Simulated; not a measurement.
The numbers below are computed, except where a source is named.
All-electron atom: the nobelium ion No99+ in [He] 2s1 (the NIST ground configuration).

Level of theory: Dirac Kohn-Sham, BLYP, spin-unpolarised, spherical densities, finite nucleus; Fermi nuclear charge, rms radius 5.9 fm (estimated from 0.836 A^(1/3) + 0.57 fm) (a radial shooting solver on a logarithmic mesh with Libxc functionals).

Energy parts (hartree):
part                       energy
total                 -13923.7605
kinetic                20636.3603
electron-nucleus      -34696.9042
Hartree                  236.7672
exchange-correlation     -99.9839

Orbitals (lengths in bohr, moments of r in powers of bohr; r(90%) holds 90 % of the orbital's charge):
orbital,occ.,eigenvalue (hartree),r(90%),<r>,<r^4>
1s1/2,2,-6075.679,0.0217,0.01157,1.083e-07
2s1/2,1,-1561.823,0.0734,0.04610,0.00001200
2p1/2,0,-1552.210,0.0622,0.03632,6.297e-06
2p3/2,0,-1287.948,0.0763,0.04715,0.00001399
3s1/2,0,-660.5719,0.167,0.1128,0.0003238

The highest occupied level is 2s1/2 at -42499 eV. The density falls to 0.001 e/bohr^3 at r = 0.19 bohr.

Timing: the calculation behind this took 0.03 s (wall time) on one thread (processor not recorded).
